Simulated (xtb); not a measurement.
CeO2 (SMILES [O]=[Ce]=[O]), from a rough starting geometry. The molecule is meant as a closed-shell singlet, but GFN2-xTB keeps cerium's 4f electron in the core. That leaves an odd number of valence electrons and partly filled top levels, so the run doesn't describe true Ce(IV), and its gap, dipole and shape can be far from the true ones.

Here is a job for xtb.
```
$ xtb mol.xyz --gfn 2 --opt vtight --json

# file mol.xyz
3

Ce    -0.05542093     0.04620045    -0.01847984
O      1.56425967     0.33743284    -1.30483194
O     -1.60240400    -0.29194757     1.36985625
```

What does this run give for the HOMO-LUMO gap, dipole moment, total energy at the end of the optimisation?


```
Property                                         Result
-------------------------------------------  ----------
HOMO-LUMO gap                                   2.15 eV
dipole moment                                    6.96 D
total energy at the end of the optimisation  -9.0183 Eh
```
